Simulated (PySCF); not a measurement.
# Adding and removing an electron: SnAt

r²SCAN; Sn cc-pVDZ-PP with ECP28, At cc-pVDZ-PP with ECP60; scalar-relativistic core potentials (PySCF 2.14). Neutral (UKS): doublet (π ↑), Re = 2.827 Å, ωe = 169 cm⁻¹, De = 2.85 eV, HOMO -4.28 eV, LUMO -3.85 eV.

SnAt⁺ (UKS): singlet (closed shell), Re = 2.701 Å, ωe = 206 cm⁻¹. The energies at the minima are -477.00902 hartree for SnAt and -476.75818 for SnAt⁺.

Task: Work out the adiabatic ionisation energy, without and with harmonic zero-point energies (1 hartree = 27.2114 eV, 1 eV = 8065.5 cm⁻¹), and the change of the bond length.

Result: At r²SCAN: 0.25084 hartree = 6.826 eV between the minima; the zero-point term (206.0 − 169.0)/2 cm⁻¹ = +0.002 eV makes it 6.828 eV. Re changes by -12.6 pm against the neutral. The electron leaves a π orbital, and the shorter bond of the ion fits an antibonding orbital, or a change in how ionic the bond is.

These are scalar-relativistic numbers at best; spin–orbit coupling would shift them, the dissociation energy most. States were picked by a PBE0 search and need not be the measured ground states.
